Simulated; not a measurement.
Results of a calculation; reference values are marked as such.
Problem. Species: Es35+. Configuration: [Kr] 4d10 4f14 5s2 5p2 (the NIST ground configuration). Code: a radial shooting solver on a logarithmic mesh with Libxc functionals. Model: Dirac Kohn-Sham, LB94 model potential, spin-unpolarised, spherical densities, finite nucleus; open shells fill j = l - 1/2 first; Fermi nuclear charge, rms radius 5.85 fm (estimated from 0.836 A^(1/3) + 0.57 fm). Some entries of the table are withheld. Estimate them.

| orbital | occ. | eigenvalue (hartree) | r(max) (bohr) | <r> (bohr) |
|---|---|---|---|---|
| 1s1/2 | 2 | -5150.526 | 0.007060 | 0.01219 |
| 2s1/2 | 2 | -1024.518 | 0.04319 | 0.05022 |
| 2p1/2 | 2 | -994.1578 | 0.03004 | 0.04013 |
| 2p3/2 | 4 | -788.6466 | 0.03997 | 0.05137 |
| 3s1/2 | 2 | -294.9858 | 0.1224 | 0.1311 |
| 3p1/2 | 2 | -280.6482 | 0.1126 | 0.1224 |
| 3p3/2 | 4 | -232.2602 | 0.1320 | 0.1424 |
| 3d3/2 | 4 | -209.4171 | 0.1008 | (1) |
| 3d5/2 | 6 | -200.0153 | 0.1059 | (2) |
| 4s1/2 | 2 | -106.9669 | 0.2705 | 0.2816 |
| 4p1/2 | 2 | -100.2709 | (3) | 0.2781 |
| 4p3/2 | 4 | -86.97879 | (4) | 0.3152 |
| 4d3/2 | 4 | -76.28048 | 0.2878 | 0.3077 |
| 4d5/2 | 6 | -73.86674 | 0.2978 | 0.3181 |
| 4f5/2 | 6 | -59.85633 | 0.2465 | (5) |
| 4f7/2 | 8 | -59.16663 | 0.2508 | (6) |
| 5s1/2 | 2 | -52.13047 | 0.5317 | 0.5356 |
| 5p1/2 | 2 | -49.16917 | 0.5379 | 0.5432 |
| 5p3/2 | 0 | -44.74936 | 0.5965 | 0.5969 |
| 5d3/2 | 0 | -40.10054 | 0.6109 | 0.6137 |
| 5d5/2 | 0 | -39.28625 | 0.6264 | 0.6276 |
| 6s1/2 | 0 | -31.33455 | 0.9114 | 0.8761 |

Solution. 
(1) 3d3/2 <r> (bohr): 0.1221
(2) 3d5/2 <r> (bohr): 0.1279
(3) 4p1/2 r(max) (bohr): 0.2653
(4) 4p3/2 r(max) (bohr): 0.3018
(5) 4f5/2 <r> (bohr): 0.2974
(6) 4f7/2 <r> (bohr): 0.3022

The run behind this needed 0.19 s (wall time) on one thread (processor not recorded).
